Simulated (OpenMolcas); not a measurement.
## 4d2 ions of rising charge with 6 cyanide (C-bound) ligands in octahedral coordination

```json
{
  "Program": "OpenMolcas",
  "Method": "CASSCF",
  "Spin-orbit coupling": "RASSI with atomic mean-field integrals over the reference wave functions"
}
```

The d shell is active. Anionic complexes are neutralised by point charges behind the ligands. Distances were set from a Shannon-type radius of the metal (high-spin where two are listed, low-spin for CN, NH3 and NCH) plus a fixed donor radius (CN 1.38 Å). Ligand basis ANO-RCC-VDZP, DKH2 Hamiltonian. States (labels of O, the rotations of Oh). Energies in cm-1 above the lowest state or level, χT in cm3 K/mol; under a threefold ground state the first gap can be a small split of the lowest multiplet, not the spin-orbit step. Spin-only χT is S(S+1) / 2 for the spin of the ground state.

```csv
Ion,Shell,R (Å),Metal basis,Outer charge (e at Å behind ligand),Ground state,First state of that spin,First gap with spin-orbit (degeneracies),χT at 300 K,First state of another spin,Spin-only χT
Nb3+,4d2,2.1,ANO-RCC-VDZP,0.5 at 2.6,3T1,3T2 52803,"2.8 (2, 3)",0.652,1T2 6547,1.000
Mo4+,4d2,2.03,ANO-RCC-VDZP,0.33 at 2.8,3T1,3T2 56441,"6.0 (2, 3)",0.513,1T2 8090,1.000
Tc5+,4d2,1.98,ANO-RCC-VTZP,0.17 at 2.4,3T1,3T2 60156,"6.1 (2, 3)",0.458,1T2 8067,1.000
```

The rows also differ in their metal basis and outer charges, so part of each step comes from that.

χT departs most from the spin-only value for Tc5+, by -0.542 cm3 K/mol.

An orbital triplet at a regular site is open to Jahn-Teller coupling, which can distort the site and quench the lowest spin-orbit gaps and is left out. Without dynamic correlation the repulsion within the d shell is too large (B by tens of per cent), so at a given field states of lower spin stand too high. With metal d orbitals alone the field can be off either way by tens of per cent. Ligand-to-metal charge-transfer states are missing. With cyanide B can be far above the real value. With no ligand orbital active B as a rule stays too high, so bands that hang on it stand too high and its fall with covalency is understated. No π* orbital is active, which lowers the field, and the bond length is a model value, so 10Dq can be off either way by tens of per cent, and charge-transfer states below the high d-d states are missing. The least metal-like active orbital is 72 % on the metal (Löwdin) and no ligand orbital is active, so the numbers are rough (holds for Nb3+). The least metal-like active orbital is 68 % on the metal (Löwdin) and no ligand orbital is active, so the numbers are rough (holds for Mo4+). The least metal-like active orbital is 66 % on the metal (Löwdin) and no ligand orbital is active, so the numbers are rough (holds for Tc5+). No measured value stands beside these numbers; the geometry was imposed, not optimised, and the real ion may take another.

Timing: 3 timed runs behind this (inputs of 13 atoms) took 61 to 90 s of wall time each, on one thread of Arm Neoverse V1. Launch command: `OMP_NUM_THREADS=1 MOLCAS_MEM=2457 MOLCAS_PROJECT=a pymolcas a.inp > a.log`. The hosts were shared with other jobs.
